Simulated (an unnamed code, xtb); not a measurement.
One start, two levels: Ga2O3, start arrangement: trapezoid, atoms in the order O-Ga-Ga-O-O.

```xyz
5

O      0.7447    -1.5459     1.1349
Ga    -0.9118    -0.5400     0.9217
Ga     0.6421    -0.1165    -0.1771
O     -1.0143     0.8894    -0.3904
O      0.5396     1.3129    -1.4892
```
Charge 0, spin multiplicity 1.

With GFN2-xTB as run in xtb the first stationary point (minimum) lies 146.3 kcal/mol below the start; the atoms rearrange to a network that is planar, 5 bonds (2 Ga with 2 neighbours, 3 O with 2 neighbours), SMILES [O]1[O][Ga][O][Ga]1; point group C2v.

Question: What does PBE-D3(BJ)/def2-TZVP, restricted in the unnamed code give from the same start?

Answer: A different structure: the first stationary point (minimum) lies 97.8 kcal/mol below the start; the network of the start is kept, and the end is planar, 5 bonds (1 Ga with 2 neighbours, 1 Ga with 3 neighbours, 1 O with 1 neighbour, 2 O with 2 neighbours), SMILES [O][Ga]1[O][Ga][O]1; point group Cs.
Distances (Å): O1–Ga2 1.825, O1–Ga3 1.918, Ga2–O4 1.799, Ga3–O4 1.942, Ga3–O5 1.716; angles (°): Ga2–O1–Ga3 84.9, O1–Ga2–O4 99.1, O1–Ga3–O4 91.2, O1–Ga3–O5 145.3, O4–Ga3–O5 123.5, Ga2–O4–Ga3 84.9. The multiplicity was held at 1; other spin states were not compared, and one may lie lower.
PBE-D3(BJ): Another start of this set ends 16.4 kcal/mol lower at this level (a bent chain O–Ga–O–Ga–O; C2v). Bonds are judged by distance (1.2 times the sum of covalent radii, 1.32 for bridging hydrogen, 1.5 where pieces are held stiffly; atoms across a flat four-ring of two O, N, S or halogen bridges, and doubly bridged s-block atoms, are not joined).
